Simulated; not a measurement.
Results of a calculation; reference values are marked as such.
Sc10+, configuration [Ne] 3s0.5 4s0.5 (fractional occupations, a model configuration). Level of theory: non-relativistic Kohn-Sham, PBEsol, spin-unpolarised, spherical densities, point nucleus (a radial shooting solver on a logarithmic mesh with Libxc functionals).

Unscreened Slater integrals over Kohn-Sham orbitals (cm^-1). Empty in this configuration: 3p.

integral,value
"F0(4s,4s)",111130
"F0(4s,3s)",136050
"G0(4s,3s)",10885
"F0(4s,2p)",156880
"G1(4s,2p)",8425.1
"F0(4s,2s)",155210
"G0(4s,2s)",6351.2
"F0(4s,3p)",136050
"G1(4s,3p)",14509
"F0(3s,3s)",216990
"F0(3s,2p)",285200
"G1(3s,2p)",27847
"F0(3s,2s)",280240
"G0(3s,2s)",22039
"F0(3s,3p)",216690
"G1(3s,3p)",143520
"F0(2p,2p)",661220
"F2(2p,2p)",310900
"F0(2p,2s)",612490
"G1(2p,2s)",356320
"F0(2p,3p)",289170
"F2(2p,3p)",67306
"G0(2p,3p)",27725
"G2(2p,3p)",29397
"F0(2s,2s)",580720
"F0(2s,3p)",282250
"G1(2s,3p)",21511
"F0(3p,3p)",216710
"F2(3p,3p)",110000

Time and hardware: the run behind this took 0.05 s of wall time on one thread (processor not recorded).
